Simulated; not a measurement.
Values are calculated unless marked as measured or tabulated.
Pb III, 80 electrons, occupied as [Xe] 4f14 5d9.5 6s2 7s0.5 (fractional occupations, a model configuration). Code: a radial shooting solver on a logarithmic mesh with Libxc functionals. Model: Dirac Kohn-Sham, PBEsol, spin-unpolarised, spherical densities, finite nucleus; open shells fill j = l - 1/2 first; Fermi nuclear charge, rms radius 5.5012 fm.

Radial electron density D(r) = 4 pi r^2 rho(r):

r (bohr),D(r) (e/bohr)
0.001363,19.72
0.0016,24.52
0.001878,30.29
0.002221,37.49
0.002606,45.48
0.003059,54.57
0.003589,64.65
0.004212,75.45
0.004943,86.55
0.005801,97.31
0.006807,106.9
0.007988,114.5
0.009374,119.2
0.011,120.5
0.01291,118.5
0.01515,114.0
0.01778,109.1
0.02086,106.5
0.02448,108.7
0.02896,117.6
0.03399,131.1
0.03988,145.0
0.0468,153.4
0.05493,151.7
0.06446,140.6
0.07564,127.4
0.08876,121.8
0.1042,128.6
0.1222,141.0
0.1434,144.4
0.1683,129.5
0.1975,103.3
0.2318,84.44
0.272,84.33
0.3192,94.37
0.3777,95.60
0.4432,79.81
0.5201,56.37
0.6103,38.04
0.7162,29.09
0.8405,25.35
0.9863,21.73
1.157,16.77
1.358,11.61
1.594,7.432
1.871,4.480
2.195,2.501
2.576,1.245
3.023,0.5559
3.547,0.2679
4.163,0.1872
4.924,0.1561
5.779,0.1062
6.782,0.05162
7.958,0.01738
9.339,0.003833
10.96,0.0005216

D(r) has 4 maxima, at r = 0.0107, 0.0495, 0.137, 0.351 bohr, and minima at 0.0212, 0.0881, 0.251 bohr, inside which lie 2.03, 11.04, 30.13 electrons.

Timing: the calculation behind this needed 0.18 s (wall time) on one thread (processor not recorded).
